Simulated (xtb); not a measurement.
xtb input (GFN2-xTB):

```bash
xtb mol.xyz --gfn 2 --ohess tight --chrg -1 --uhf 0
```
mol.xyz:
```
10

C      2.73573393     0.29765991    -0.04374655
C      1.38245012    -0.00035678    -0.05386125
O      0.70822821    -1.08521098    -0.41301945
O      0.47295384     0.97437595     0.28949969
Ge    -1.12800900    -0.02871824     0.08777381
H      3.37489529    -0.50776103    -0.37058764
H      3.10070279     1.20581366     0.30390026
H     -1.44699746    -1.20018829     1.00522028
H     -1.59978297    -0.27483988    -1.42117070
H     -2.04215648     1.12486044     0.52758883
```

Output:

```
           -------------------------------------------------
          |                Calculation Setup                |
           -------------------------------------------------

molecular fragmentation (1/2 indicates fragments):
1111111112
# atoms in fragment 1/2:     9     1
 fragment masses (1/2) :      132.68        1.01
CMA distance (Bohr)    :   4.394
constraining FC (au)   :  0.0500

           -------------------------------------------------
          |                 G F N 2 - x T B                 |
           -------------------------------------------------

        Reference                      10.1021/acs.jctc.8b01176
      * Hamiltonian:
        H0-scaling (s, p, d)           1.850000    2.230000    2.230000
        zeta-weighting                 0.500000
      * Dispersion:
        s8                             2.700000
        a1                             0.520000
        a2                             5.000000
        s9                             5.000000
      * Repulsion:
        kExp                           1.500000    1.000000
        rExp                           1.000000
      * Coulomb:
        alpha                          2.000000
        third order                    shell-resolved
        anisotropic                    true
        a3                             3.000000
        a5                             4.000000
        cn-shift                       1.200000
        cn-exp                         4.000000
        max-rad                        5.000000

          ...................................................
          :                      SETUP                      :
          :.................................................:
          :  # basis functions                  31          :
          :  # atomic orbitals                  30          :
          :  # shells                           16          :
          :  # electrons                        30          :
          :  max. iterations                   250          :
          :  Hamiltonian                  GFN2-xTB          :
          :  restarted?                      false          :
          :  GBSA solvation                  false          :
          :  PC potential                    false          :
          :  electronic temp.          300.0000000     K    :
          :  accuracy                    1.0000000          :
          :  -> integral cutoff          0.2500000E+02      :
          :  -> integral neglect         0.1000000E-07      :
          :  -> SCF convergence          0.1000000E-05 Eh   :
          :  -> wf. convergence          0.1000000E-03 e    :
          :  Broyden damping             0.4000000          :
          :  net charge                         -1          :
          :  unpaired electrons                  0          :
          ...................................................

[...]
     4   8 O        5  32 Ge                                      1.7977771 (max)
     1   6 C        6   1 H                                       1.0754216 (min)
     1   6 C        7   1 H                                       1.0757132
     5  32 Ge       8   1 H                                       1.5123338
     5  32 Ge       9   1 H                                       1.5123728
     5  32 Ge      10   1 H                                       1.5612770

 * 5 distinct bonds (by element types)

   Z      Z             #   av. dist./Å        max./Å        min./Å
   1 H    6 C           2     1.0755674     1.0757132     1.0754216
   6 C    6 C           1     1.3367377     1.3367377     1.3367377
   6 C    8 O           2     1.3361351     1.3801496     1.2921206
   1 H   32 Ge          3     1.5286612     1.5612770     1.5123338
   8 O   32 Ge          1     1.7977771     1.7977771     1.7977771

           -------------------------------------------------
          |               Frequency Printout                |
           -------------------------------------------------
 projected vibrational frequencies (cm⁻¹)
eigval :       -0.00    -0.00    -0.00    -0.00    -0.00     0.00
eigval :      124.52   174.77   302.74   335.22   460.64   550.59
eigval :      602.29   602.45   662.07   670.85   719.40   731.39
eigval :      857.64   916.51   941.86  1005.89  1260.60  1405.67
eigval :     1616.52  1725.89  1800.52  1883.72  3091.65  3117.76
 reduced masses (amu)
   1: 32.43   2: 18.92   3: 53.98   4: 43.44   5: 31.98   6: 26.50   7: 15.31   8: 25.56
   9:  3.35  10: 29.19  11: 13.98  12:  6.57  13:  5.83  14:  5.74  15:  2.20  16:  9.38
  17: 13.79  18:  3.35  19:  2.35  20: 10.53  21:  1.68  22:  9.41  23: 11.39  24:  3.50
  25:  1.58  26: 11.80  27:  1.53  28:  2.20  29:  1.49  30:  2.09
 IR intensities (km·mol⁻¹)
   1:  0.53   2:  2.81   3:  4.32   4:  6.72   5:  7.88   6:  2.03   7:  1.42   8: 86.41
   9:  0.92  10: 59.83  11: 28.78  12: 19.20  13:134.74  14:147.70  15:  4.57  16: 46.94
  17: 98.55  18:243.23  19:578.94  20: 74.34  21:259.80  22: 18.63  23:296.78  24: 96.95
  25:693.49  26:524.96  27:306.25  28:761.65  29: 55.29  30:139.67
 Raman intensities (Ä⁴*amu⁻¹)
   1:  0.00   2:  0.00   3:  0.00   4:  0.00   5:  0.00   6:  0.00   7:  0.00   8:  0.00
   9:  0.00  10:  0.00  11:  0.00  12:  0.00  13:  0.00  14:  0.00  15:  0.00  16:  0.00
  17:  0.00  18:  0.00  19:  0.00  20:  0.00  21:  0.00  22:  0.00  23:  0.00  24:  0.00
  25:  0.00  26:  0.00  27:  0.00  28:  0.00  29:  0.00  30:  0.00
 output can be read by thermo (or use thermo option).
 writing <g98.out> molden fake output.
Molecule has the following symmetry elements: (sigma)
It seems to be the Cs point group
 recommended (thermochemical) frequency scaling factor: 1.0
           -------------------------------------------------
          |             Thermodynamic Functions             |
           -------------------------------------------------

cs  symmetry found (for desy threshold:  0.10E+00) used in thermo

          ...................................................
          :                      SETUP                      :
          :.................................................:
          :  # frequencies                          24      :
          :  # imaginary freq.                       0      :
          :  linear?                             false      :
          :  only rotor calc.                    false      :
          :  symmetry                               cs      :
          :  rotational number                       1      :
          :  scaling factor                  1.0000000      :
          :  rotor cutoff                   50.0000000 cm⁻¹ :
          :  imag. cutoff                  -20.0000000 cm⁻¹ :
          :.................................................:

    mode    ω/cm⁻¹     T·S(HO)/kcal·mol⁻¹    T·S(FR)/kcal·mol⁻¹   T·S(vib)
   ------------------------------------------------------------------------
       1    124.52    -0.90310 ( 97.47%)    -0.78604 (  2.53%)    -0.90014
       2    174.77    -0.71066 ( 99.33%)    -0.68567 (  0.67%)    -0.71050
   ------------------------------------------------------------------------

   temp. (K)  partition function   enthalpy   heat capacity  entropy
                                   cal/mol     cal/K/mol   cal/K/mol   J/K/mol
 298.15  VIB   10.3                 2214.921     17.181     12.062
         ROT  0.134E+06              888.752      2.981     26.440
         INT  0.139E+07             3103.673     20.162     38.502
         TR   0.150E+28             1481.254      4.968     40.565
         TOT                        4584.9269    25.1302    79.0675   330.8183

       T/K    H(0)-H(T)+PV         H(T)/Eh          T*S/Eh         G(T)/Eh
   ------------------------------------------------------------------------
    298.15    0.730655E-02    0.655392E-01    0.375675E-01    0.279717E-01
   ------------------------------------------------------------------------

         :::::::::::::::::::::::::::::::::::::::::::::::::::::
         ::                  THERMODYNAMIC                  ::
         :::::::::::::::::::::::::::::::::::::::::::::::::::::
         :: total free energy         -17.089819819150 Eh   ::
         ::.................................................::
         :: total energy              -17.117791510247 Eh   ::
         :: zero point energy           0.058232648839 Eh   ::
         :: G(RRHO) w/o ZPVE           -0.030260957742 Eh   ::
         :: G(RRHO) contrib.            0.027971691097 Eh   ::
         :::::::::::::::::::::::::::::::::::::::::::::::::::::

optimized geometry written to: xtbopt.xyz

           -------------------------------------------------
          | TOTAL ENERGY              -17.117791510247 Eh   |
          | TOTAL ENTHALPY            -17.052252315232 Eh   |
          | TOTAL FREE ENERGY         -17.089819819150 Eh   |
          | GRADIENT NORM               0.000153126426 Eh/α |
          | HOMO-LUMO GAP               5.317724155460 eV   |
           -------------------------------------------------

------------------------------------------------------------------------
------------------------------------------------------------------------
 total:
 SCF:
 ANC optimizer:
 analytical hessian:
Note: The following floating-point exceptions are signalling: IEEE_UNDERFLOW_FLAG IEEE_DENORMAL
normal termination of xtb
```

It need not be the lowest isomer of its formula. Whether it binds its extra electron was not tested at this geometry.
